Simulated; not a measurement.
Species: Md I. Configuration: [Rn] 5f12 7s2 7p1 (not the ground configuration).

Calculated with a radial shooting solver on a logarithmic mesh with Libxc functionals: scalar-relativistic Kohn-Sham, LDA (Slater exchange, Perdew-Wang correlation), spin-polarised, spherical densities, point nucleus; open shells are filled with parallel spins first (spin-orbit coupling, left out, can overturn this in heavy ions).

Energy parts (Ry):
total: -71273.0869
kinetic: 88109.5738
electron-nucleus: -184404.7937
Hartree: 26110.3660
exchange-correlation: -1088.2330

Orbitals (lengths in bohr, moments of r in powers of bohr):
\begin{tabular}{lrrr}
orbital & occ. & eigenvalue (Ry) & <r^4> \\ \hline
1s up & 1 & -10774.48 & 1.161e-07 \\
1s down & 1 & -10774.48 & 1.161e-07 \\
2s up & 1 & -2090.988 & 0.00001514 \\
2s down & 1 & -2090.987 & 0.00001514 \\
2p up & 3 & -1668.306 & 0.00001548 \\
2p down & 3 & -1668.305 & 0.00001548 \\
3s up & 1 & -543.4254 & 0.0005336 \\
3s down & 1 & -543.4033 & 0.0005335 \\
3p up & 3 & -428.7340 & 0.0006946 \\
3p down & 3 & -428.7106 & 0.0006946 \\
3d up & 5 & -344.3251 & 0.0005443 \\
3d down & 5 & -344.3058 & 0.0005443 \\
4s up & 1 & -145.9500 & 0.01031 \\
4s down & 1 & -145.9335 & 0.01031 \\
4p up & 3 & -108.6989 & 0.01522 \\
4p down & 3 & -108.6836 & 0.01522 \\
4d up & 5 & -76.56068 & 0.01865 \\
4d down & 5 & -76.54379 & 0.01863 \\
4f up & 7 & -44.24508 & 0.01869 \\
4f down & 7 & -44.22186 & 0.01867 \\
5s up & 1 & -34.16540 & 0.1651 \\
5s down & 1 & -34.09917 & 0.1648 \\
5p up & 3 & -22.15305 & 0.2849 \\
5p down & 3 & -22.07236 & 0.2843 \\
5d up & 5 & -11.07263 & 0.5434 \\
5d down & 5 & -10.98291 & 0.5433 \\
6s up & 1 & -5.14170 & 3.889 \\
6s down & 1 & -5.06730 & 3.937 \\
6p up & 3 & -2.34358 & 10.97 \\
6p down & 3 & -2.29144 & 11.19 \\
5f up & 7 & -1.00903 & 3.742 \\
5f down & 5 & -0.92487 & 3.942 \\
7s up & 1 & -0.49526 & 260.4 \\
7s down & 1 & -0.46607 & 259.5 \\
7p up & 1 & -0.15864 & 1497 \\
7p down & 0 & -0.12833 & 1783 \\
\end{tabular}

The highest occupied level is 7p up at -2.158 eV. Summed over all electrons, <r^2> = 104.7 bohr^2, which gives a Langevin (diamagnetic) susceptibility term of -82.9 x 10^-6 cm^3/mol.

Run time: the run behind this took 0.43 s of wall time on one thread (processor not recorded).
